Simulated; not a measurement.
Computed with an electronic-structure code on PBE0-D4/def2-TZVP structures; ΔE is electronic, products minus reactants. CCSD(T)/CBS adds triple-zeta CCSD(T) − MP2 to the extrapolated MP2 energy (def2 sets, frozen cores). DFT in def2-TZVPP. For Ge outer-core shells are correlated without core-valence functions, which leaves a few kJ/mol of doubt a bond. Scalar relativity is left out up to krypton. One conformer a species, not always the lowest.

Reaction (ligand exchange at a Ge–N bond): `B[N](C)[GeH3]` + `NC1=C[SiH2]1` → `[GeH3][NH]C1=C[SiH2]1` + `BNC`

| level | ΔE (eV) |
| --- | --- |
| BLYP-D4 | -0.15 |
| r2SCAN-D4 | -0.13 |
| BLYP | -0.16 |
| HF/def2-SVP | -0.20 |

What does CCSD(T)/CBS give? (Estimate.)

The calculation gave: -0.13 eV. The listed levels differ from it by -0.02, 0.00, -0.03, -0.07 eV.

What do rigid-rotor, harmonic-oscillator terms from PBE0-D4/def2-TZVP frequencies (298.15 K, 1 bar) make of the CCSD(T)/CBS value? (Estimate.)

Computed: ΔZPE = +0.01 eV, ΔH = -0.11 eV, ΔS = 5 J/(mol·K), ΔG = -0.13 eV.

Largest T1 diagnostic among the species: 0.013.

Leaving LDA and LC-ωPBE aside and taking each functional with its dispersion term where it has one, the values, not all of them listed here, spread over 0.03 eV, from BHLYP-D4 to ωB97M-V. At CCSD(T), def2-SVP lies −0.05 eV from the extrapolated value and def2-TZVPP +0.01 eV.

CCSD(T)/CBS has its own doubt, a few kJ/mol and more with outer-core shells, so smaller differences from it don't rank the levels.

Wall-clock times of runs on species here (9 to 12 atoms): BLYP-D4/def2-TZVPP single point (4 runs), 0.75 to 3 s each on 2 to 4 threads; PBE0-D4/def2-TZVP vibrational analysis (4 runs), 28 s to 4 min each on 2 to 4 threads, plus one NVIDIA H100 GPU for one of the runs. They ran on various AMD EPYC and Arm Neoverse processors (where recorded). Some hosts and some GPUs were shared with other jobs. The program was a development build.
